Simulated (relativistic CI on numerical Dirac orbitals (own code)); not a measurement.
A reference radial Dirac CI calculation of Cf⁺ gave the lowest total energy -32977.99820 Ha in 33 SCF steps, from this input:

```
atom Cf  Z=98  charge=1  electrons=97
nucleus A=251  rms_radius_fm=5.8435
hamiltonian dirac-coulomb  breit=on  qed=on  c_scale=1
orbitals kli  potential=per-configuration
slater_scale 1
correlation none
mixing on
grid step=0.0125 r_max=161.8
scf mixing=0.4 start=green max_iterations=150 tolerance=2e-08 node_fill=0.05
configurations
  [Rn] 5f10 7s
  [Rn] 5f9 7s2
end
```

One setting was then changed (and the iteration limit cut to 91), and the output read:

```
SCF 1: [Rn] 5f10 7s
 iter      energy (Ha)   residual   last orbital (Ha)
    1    -33020.799824   2.50e+00     -0.68385
    2    -33055.345814   1.00e+00     -0.46249
    3    -33057.905574   4.77e-01     -0.43882
    4    -33058.037957   4.36e-01     -0.44961
    5    -33058.601490   7.53e-02     -0.44322
    6    -33058.560568   1.83e-01     -0.42747
    7    -33058.597813   1.68e-02     -0.43617
    8    -33058.600156   1.11e-02     -0.43563
    9    -33058.604711   1.15e-02     -0.43132
   10    -33058.604150   8.20e-03     -0.42999
   11    -33058.604099   7.18e-03     -0.42839
   12    -33058.604057   3.26e-03     -0.42182
   13    -33058.604078   1.63e-03     -0.41917
   14    -33058.604084   9.60e-04     -0.41806
   15    -33058.604089   1.65e-05     -0.41650
   16    -33058.604086   5.24e-06     -0.41650
   17    -33058.604085   5.16e-07     -0.41650
   18    -33058.604085   2.68e-07     -0.41650
   19    -33058.604085   3.75e-08     -0.41650
   20    -33058.604085   1.02e-08     -0.41650
SCF 2: [Rn] 5f9 7s2
 iter      energy (Ha)   residual   last orbital (Ha)
    1    -33023.684239   2.44e+00     -0.68385
    2    -33055.191182   1.02e+00     -0.48239
    3    -33057.908432   4.57e-01     -0.46265
    4    -33058.551529   8.88e-02     -0.46296
    5    -33058.541509   3.86e-02     -0.45375
    6    -33058.549944   2.09e-02     -0.45426
    7    -33058.554919   4.44e-03     -0.45668
    8    -33058.554416   1.71e-03     -0.45637
    9    -33058.554133   2.04e-04     -0.45622
   10    -33058.554088   5.17e-06     -0.45620
   11    -33058.554087   2.40e-07     -0.45620
   12    -33058.554087   9.17e-09     -0.45620
orbital energies (Ha): 5d3/2 -5.1892  5d5/2 -4.7423  6s -2.3672  6p1/2 -1.5705  6p3/2 -1.0959  5f5/2 -0.4974  5f7/2 -0.4401  7s -0.4165
configuration averages (Ha): Dirac-Coulomb, Breit, QED
  5f10 7s                     -33058.604085   47.484503   33.858894
  5f9 7s2                     -33058.554087   47.488657   33.860720
levels: no., configuration, term, J, E (cm-1), weight
   1 5f10 7s                6I   17/2             0.0  0.82
   2 5f10 7s                4I   15/2          2029.0  0.59
   3 5f9 7s2                6H*  15/2          2408.2  0.76
   4 5f10 7s                6I   15/2          9060.4  0.69
   5 5f9 7s2                6H*  13/2          9840.1  0.87
   6 5f10 7s                6I   13/2          9972.9  0.56
   7 5f9 7s2                6F*  11/2         10757.5  0.42
   8 5f9 7s2                4F*  9/2          11260.7  0.37
   9 5f10 7s                4G   11/2         12569.4  0.29
  10 5f10 7s                4I   13/2         13485.9  0.48
  11 5f10 7s                2G   9/2          13744.9  0.20
  12 5f10 7s                6I   11/2         13797.0  0.33
  13 5f9 7s2                6H*  11/2         14241.6  0.46
  14 5f9 7s2                6H*  9/2          15714.9  0.58
lowest total energy -32977.480134 Ha
warning: orbitals of one symmetry overlap by 4.8e-04
end: converged
```

(1) Which setting was changed?
A. configuration list
B. charge
C. SCF mixing
D. grid step

Results:

(1) D. The grid step 0.15. This setting is bad on purpose; its numbers may not be properties of the ion.
